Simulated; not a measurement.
Reactions of `CCB[SeH]`.

Isolated molecules relaxed with PBE0-D4/def2-TZVP; ΔE leaves out vibrations. CCSD(T)/CBS is the MP2 limit (def2-TZVPP, def2-QZVPP) plus CCSD(T) − MP2 in def2-TZVPP, frozen cores. This one scheme is used for every species, atoms too. Functionals use def2-TZVPP. Open shells (•) are unrestricted, without spin–orbit coupling. Spin–orbit coupling would lower the free atoms: a little for B, C; clearly for Se. For Se outer-core shells are correlated without core-valence functions, so the limit isn't a true one: a few kJ/mol of doubt a bond, and 10 to 20 or more in all where bonds break to atoms. Scalar relativity is left out up to krypton. One conformer a species, not always the lowest.

| reaction | HF/CBS(def2) (eV) | B2PLYP (eV) |
| --- | --- | --- |
| `CCB[SeH]` + `N[SiH3]` → `CCBN[SiH3]` + H₂Se | -0.56 | -0.48 |
| `CCB[SeH]` → B• + 2 C• + 7 H• + Se• | 31.50 | 41.03 |
| `CCB[SeH]` → `B[SeH]` + `C=C` | 1.20 | 1.41 |
| `CCB[SeH]` + H₂O → `CCBO` + H₂Se | -0.72 | -0.59 |
| `CCB[SeH]` + NH₃ → `NB[SeH]` + `CC` | -1.31 | -1.25 |
| `CCB[SeH]` + CH₃NH₂ → `CCBNC` + H₂Se | -0.66 | -0.66 |
| `CCB[SeH]` + `N[SiH3]` → `[SiH3]NB[SeH]` + `CC` | -1.26 | -1.24 |
| `CCB[SeH]` + `OB(O)O` → `CCOB(O)O` + `B[SeH]` | 0.68 | 0.79 |
| `CCB[SeH]` + CH₃SH → `CCBSC` + H₂Se | -0.06 | -0.11 |
| `CCB[SeH]` + `O[SiH3]` → `CCBO[SiH3]` + H₂Se | -0.75 | -0.56 |

(1) Give the CCSD(T)/CBS values in the same order. (Best estimate.)

Largest T1 diagnostic: 0.014, for B•.

Answers

(1) The program gave: -0.45, 41.37, 1.50, -0.47, -1.16, -0.62, -1.19, 0.84, -0.10, -0.50 eV.

Wall-clock times of runs on species here (3 to 15 atoms): PBE0-D4/def2-TZVPP single point (20 runs), 0.2 to 5.5 s each on 2 to 4 threads, plus one NVIDIA H100 GPU for one of the runs; MP2/def2-QZVPP single point (11 runs), 4.3 to 43 s each on 2 to 4 threads, plus one NVIDIA H100 GPU for one of the runs. They ran on various AMD EPYC, Arm Neoverse and Intel Xeon processors (where recorded). Some hosts and some GPUs were shared with other jobs. The program was a development build.
